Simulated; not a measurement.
`F[SiH](F)Br` + `F[SiH3]` → `F[SiH2][SiH](F)Br` + H–F at 400 K and 1 bar (formal exchange of groups at the Si–F bond).

Computed with an electronic-structure code on PBE0-D4/def2-TZVP structures; ΔE is electronic, products minus reactants. CCSD(T)/CBS is the MP2 limit (def2-TZVPP, def2-QZVPP) plus CCSD(T) − MP2 in def2-TZVPP, frozen cores. This one scheme is used for every species. For Br outer-core shells are correlated without core-valence functions, which leaves a few kJ/mol of doubt a bond. Scalar relativity is left out up to krypton. One conformer a species, not always the lowest.

```csv
species,CCSD(T)/CBS energy (Eh),H − E (kJ/mol),S (J/(mol·K))
`F[SiH](F)Br`,-3062.76774,65.0,333.1
`F[SiH3]`,-390.72345,88.0,253.9
`F[SiH2][SiH](F)Br`,-3353.03256,121.5,413.0
H–F,-100.39570,36.5,182.2
```

H − E and S are ideal-gas, rigid-rotor, harmonic terms from PBE0-D4/def2-TZVP, for one conformer and one mirror image of each species. 1 Eh = 2625.50 kJ/mol, R = 8.31446 J/(mol·K).

Question: By hand: ΔE, ΔH, ΔS and ΔG.

Answer: ΔE = (-3353.03256) + (-100.39570) − (-3062.76774) − (-390.72345) = 0.06293 Eh = 165.2 kJ/mol. Δ(H − E) = 121.5 + 36.5 − 65.0 − 88.0 = 5.0, so ΔH = 170.2 kJ/mol. ΔS = 413.0 + 182.2 − 333.1 − 253.9 = 8.2 J/(mol·K). ΔG = 170.2 − 400 × (8.2)/1000 = 166.9 kJ/mol.

Question: By hand: the equilibrium constant, and the temperature at which ΔG would vanish if ΔH and ΔS stayed fixed.

Answer: log₁₀ K = −ΔG/(RT ln 10) = -21.8. ΔG = 0 at ΔH/ΔS = 20756 K, far beyond where these terms or the molecules hold.

The number of gas molecules stays the same, so ΔS is small and ΔH decides. A doubt of 5 kJ/mol in ΔE shifts log₁₀ K by 0.7 here. Other conformers and mirror images would add mixing entropy, several J/(mol·K) or more a flexible species. Modes under 60 cm⁻¹, often nearly free rotors, make the harmonic entropy too high. These are equilibria of isolated gas molecules and say nothing of rates. Largest T1 diagnostic: 0.011 (customary marks: 0.02 for closed shells, 0.045 for open ones).

Wall-clock times of runs on species here (2 to 8 atoms): PBE0-D4/def2-TZVPP single point (4 runs), 0.15 to 4.6 s each on 2 to 4 threads; PBE0-D4/def2-TZVP relaxation (4 runs), 0.76 to 34 s each on 2 to 4 threads; CCSD(T)/def2-QZVPP single point (2 runs), 0.75 to 13 s each on 2 threads; MP2/def2-QZVPP single point (2 runs), 7 to 23 s each on 2 to 4 threads; CCSD(T)/def2-TZVPP single point (4 runs), 0.25 to 52 s each on 2 to 4 threads; PBE0-D4/def2-TZVP vibrational analysis (4 runs), 1.2 to 79 s each on 2 to 4 threads. The processor was AMD EPYC 9R45 (where recorded). Some hosts were shared, so the times are rough. The program was a development build.
